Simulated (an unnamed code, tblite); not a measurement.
Cost and result up the ladder for (Me2In-mu-OH)3 (C6H21In3O3) (33 atoms). Total charge 0; singlet. Geometry: PBE0-D4/def2-SVP.

```xyz
33

In   -2.107   -0.578    0.632
C    -3.397   -2.219    0.062
C    -2.175    1.134    1.931
O    -1.454    0.188   -1.294
In    0.323    1.313   -1.832
C     0.574    0.828   -3.926
C     0.260    3.066   -0.589
O     1.751   -0.017   -0.876
In    1.788   -0.818    1.142
C     2.962   -2.621    0.917
C     1.739    0.911    2.418
O    -0.247   -1.579    1.132
H    -2.895   -2.866   -0.676
H    -3.661   -2.832    0.937
H    -4.330   -1.844   -0.385
H    -2.691    1.969    1.434
H    -2.710    0.895    2.862
H    -1.152    1.447    2.186
H    -1.738   -0.389   -2.011
H     0.523   -0.262   -4.079
H     1.548    1.184   -4.295
H    -0.212    1.301   -4.535
H    -0.386    2.881    0.281
H    -0.141    3.926   -1.146
H     1.271    3.318   -0.238
H     2.127   -0.637   -1.510
H     2.606   -3.210    0.056
H     4.024   -2.380    0.756
H     2.889   -3.248    1.819
H     2.750    1.175    2.760
H     1.111    0.714    3.299
H     1.322    1.766    1.867
H    -0.272   -2.515    0.902
```

The unnamed code on 4 threads of Arm Neoverse V2 on a shared host; xTB runs through tblite. Times are rough, summed over both states, and most runs start from the orbitals of an earlier one. PBE0-D4/def2-SVP serves as the yardstick here, not as an exact answer. The other state is a triplet.

In the def2 sets In takes a core potential; there is no spin–orbit coupling. The xTB rows come from tblite. HOMO above LUMO, or a gap near zero within one spin, warns that the state may not be the lowest or that an electron is smeared out.

Run but left out: PBE-D4/def2-SVP (triplet: an occupied level 0.01 eV above an empty one).

xTB has no spin-polarisation term.

```json
{"level": "GFN2-xTB", "functions": "84", "wall time": "–", "vertical triplet (eV)": "4.03", "difference from PBE0-D4/def2-SVP (eV)": "-1.68", "remarks": "–"}
{"level": "GFN1-xTB", "functions": "105", "wall time": "–", "vertical triplet (eV)": "4.35", "difference from PBE0-D4/def2-SVP (eV)": "-1.36", "remarks": "–"}
{"level": "PBE0-D4/def2-SVP", "functions": "309", "wall time": "71 s", "vertical triplet (eV)": "5.70", "difference from PBE0-D4/def2-SVP (eV)": "0.00", "remarks": "–"}
{"level": "r2SCAN-D4/def2-SVP (with forces)", "functions": "309", "wall time": "97 s", "vertical triplet (eV)": "5.47", "difference from PBE0-D4/def2-SVP (eV)": "-0.23", "remarks": "gap within one spin near zero (triplet)"}
```
